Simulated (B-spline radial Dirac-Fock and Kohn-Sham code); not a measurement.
The computed values come from a radial atomic solver: multi-electron Dirac-Fock with separately optimised hole states, Breit and Lamb-shift corrections added in first order. Free atoms and ions in their tabulated ground configurations, energies from the vacuum level.

**Question.** Order these levels by binding energy, lowest first.
A. Hs 2s
B. Ds⁵⁺ 2p1/2
C. Hs³⁺ 2p3/2
D. Rh²⁺ 1s
E. Ag³⁺ 1s
F. Pm 1s

**Answer.** D (23251.8 eV), C (25029.8 eV), E (25564.7 eV), A (34770.5 eV), B (35812.5 eV), F (45187.1 eV).
